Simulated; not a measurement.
Results of a calculation; reference values are marked as such.
Problem. Po I, configuration [Xe] 4f14 5d9.5 6s2 6p4.5 (fractional occupations, a model configuration). Level of theory: Dirac Kohn-Sham, PBEsol, spin-unpolarised, spherical densities, finite nucleus; open shells fill j = l - 1/2 first; Fermi nuclear charge, rms radius 5.5628 fm (a radial shooting solver on a logarithmic mesh with Libxc functionals). Some entries of the table are withheld. Estimate them.

| orbital | occ. | eigenvalue (eV) | r(max) (bohr) |
|---|---|---|---|
| 1s1/2 | 2 | -93006.15 | 0.009483 |
| 2s1/2 | 2 | -16774.55 | 0.05550 |
| 2p1/2 | 2 | -16134.24 | 0.04041 |
| 2p3/2 | 4 | -13679.47 | 0.04836 |
| 3s1/2 | 2 | -4072.438 | 0.1562 |
| 3p1/2 | 2 | (1) | 0.1453 |
| 3p3/2 | 4 | (2) | 0.1613 |
| 3d3/2 | 4 | -2748.736 | 0.1249 |
| 3d5/2 | 6 | -2632.228 | 0.1293 |
| 4s1/2 | 2 | -948.5150 | 0.3502 |
| 4p1/2 | 2 | -820.6769 | 0.3472 |
| 4p3/2 | 4 | -683.7617 | 0.3794 |
| 4d3/2 | 4 | -475.2715 | (3) |
| 4d5/2 | 6 | -449.7161 | (4) |
| 4f5/2 | 6 | -178.4472 | 0.3323 |
| 5s1/2 | 2 | -173.4951 | 0.7537 |
| 4f7/2 | 8 | -172.4662 | 0.3367 |
| 5p1/2 | 2 | -128.3054 | 0.7861 |
| 5p3/2 | 4 | -100.9487 | 0.8612 |
| 5d3/2 | 4 | -36.9483 | 0.9788 |
| 5d5/2 | 5.5 | -33.4348 | 1.008 |
| 6s1/2 | 2 | (5) | 1.774 |
| 6p1/2 | 2 | -7.8699 | 2.064 |
| 6p3/2 | 2.5 | -5.2753 | 2.352 |

Solution. 
(1) 3p1/2 eigenvalue (eV): -3780.576
(2) 3p3/2 eigenvalue (eV): -3229.118
(3) 4d3/2 r(max) (bohr): 0.3697
(4) 4d5/2 r(max) (bohr): 0.3794
(5) 6s1/2 eigenvalue (eV): -17.5269

Run time: the calculation behind this took 0.22 s of wall time on one thread (processor not recorded).
